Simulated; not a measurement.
Eu2+, configuration [Xe] 4f6 5d1 (not the ground configuration).

Calculated with a radial shooting solver on a logarithmic mesh with Libxc functionals: scalar-relativistic Kohn-Sham, BLYP, spin-polarised, spherical densities, finite nucleus; open shells are filled with parallel spins first (spin-orbit coupling, left out, can overturn this in heavy ions); Fermi nuclear charge, rms radius 5.1115 fm.

Energy parts (hartree):
total: -10843.5655
kinetic: 11616.0333
electron-nucleus: -26385.3274
Hartree: 4168.1687
exchange-correlation: -242.4400

Orbitals (lengths in bohr, moments of r in powers of bohr; <r^-3> diverges for s and p1/2; r(90%) holds 90 % of the orbital's charge):
| orbital | occ. | eigenvalue (hartree) | <r^4> | r(90%) | <r^-3> | <r^2> |
|---|---|---|---|---|---|---|
| 1s up | 1 | -1778.215 | 1.225e-06 | 0.0403 | - | 0.0006793 |
| 1s down | 1 | -1778.215 | 1.225e-06 | 0.0403 | - | 0.0006793 |
| 2s up | 1 | -292.6172 | 0.0001961 | 0.147 | - | 0.01068 |
| 2s down | 1 | -292.6145 | 0.0001961 | 0.147 | - | 0.01068 |
| 2p up | 3 | -260.8239 | 0.0001459 | 0.137 | 10780 | 0.008590 |
| 2p down | 3 | -260.8219 | 0.0001459 | 0.137 | 10780 | 0.008590 |
| 3s up | 1 | -65.00352 | 0.007659 | 0.366 | - | 0.07123 |
| 3s down | 1 | -64.92512 | 0.007634 | 0.366 | - | 0.07112 |
| 3p up | 3 | -55.10774 | 0.008021 | 0.371 | 2243 | 0.07137 |
| 3p down | 3 | -55.02972 | 0.007989 | 0.371 | 2248 | 0.07124 |
| 3d up | 5 | -41.85704 | 0.006443 | 0.352 | 303.6 | 0.06011 |
| 3d down | 5 | -41.79638 | 0.006405 | 0.352 | 304.3 | 0.05995 |
| 4s up | 1 | -13.56417 | 0.1891 | 0.812 | - | 0.3608 |
| 4s down | 1 | -13.37254 | 0.1893 | 0.812 | - | 0.3608 |
| 4p up | 3 | -10.30324 | 0.2476 | 0.870 | 499.6 | 0.4071 |
| 4p down | 3 | -10.11337 | 0.2484 | 0.870 | 498.8 | 0.4074 |
| 4d up | 5 | -5.75762 | 0.3930 | 0.978 | 56.46 | 0.4918 |
| 4d down | 5 | -5.57082 | 0.3978 | 0.980 | 56.25 | 0.4938 |
| 4f up | 6 | -0.85929 | 2.683 | 1.50 | 7.485 | 1.001 |
| 4f down | 0 | -0.69287 | 3.703 | 1.59 | 7.184 | 1.121 |
| 5s up | 1 | -2.30534 | 6.222 | 1.94 | - | 2.053 |
| 5s down | 1 | -2.19896 | 6.566 | 1.97 | - | 2.105 |
| 5p up | 3 | -1.50193 | 12.04 | 2.30 | 70.87 | 2.800 |
| 5p down | 3 | -1.41620 | 13.04 | 2.34 | 67.20 | 2.902 |
| 5d up | 1 | -0.57339 | 73.44 | 3.63 | 3.820 | 6.537 |
| 5d down | 0 | -0.52751 | 89.95 | 3.83 | 3.352 | 7.200 |

The highest occupied level is 5d up at -15.603 eV. The configuration is held as typed, so some empty levels lie below it. Spin moment in Bohr magnetons: 7. The spin density at the nucleus is -1.19 e/bohr^3 (1s 0.00, 2s -0.88, 3s -12.52, 4s 1.67, 5s 10.54). Summed over all electrons, <r^2> = 43.14 bohr^2, which gives a Langevin (diamagnetic) susceptibility term of -34.2 x 10^-6 cm^3/mol.

The run behind this took 0.35 s on one thread of Arm Neoverse N1. The host was shared, so the time is rough.
